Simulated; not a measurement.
Species: the berkelium ion Bk50+. Configuration: [Kr] 4d10 5s1 (not the ground configuration). All-electron calculation, non-relativistic Kohn-Sham, PBEsol, spin-unpolarised, spherical densities, point nucleus; relativity is left out, which matters for an element this heavy. Program: a radial shooting solver on a logarithmic mesh with Libxc functionals.

Normalised radial functions P(r) = r R(r), r in bohr:

r               4s
0.0005878   0.0989
0.0007593   0.1256
0.0009808   0.1586
0.001267    0.1991
0.001637    0.2478
0.002114    0.3048
0.002731    0.3691
0.003528    0.4379
0.004557    0.5048
0.005886    0.5589
0.007604    0.5832
0.009822    0.5541
0.01269     0.4439
0.01639     0.2287
0.02117    -0.0950
0.02735    -0.4847
0.03561    -0.8348
0.046      -0.9349
0.05942    -0.6142
0.07676     0.1441
0.09915     1.0112
0.1281      1.3419
0.1654      0.6254
0.2137     -0.8616
0.2761     -2.0262
0.3566     -2.0055
0.4606     -1.1344
0.595      -0.3628
0.7686     -0.0594
0.9929     -0.0042
1.283      -0.0001
1.657      0.0000

4s: eigenvalue -3383.5 eV, 3 radial nodes at r = 0.0198, 0.0736, 0.186 bohr, <r> = 0.316 bohr, 90 % of the charge inside 0.445 bohr.

Time and hardware: the calculation behind this needed 0.08 s of wall time on one thread of Arm Neoverse V2. The host was shared with other jobs, which can slow a run.
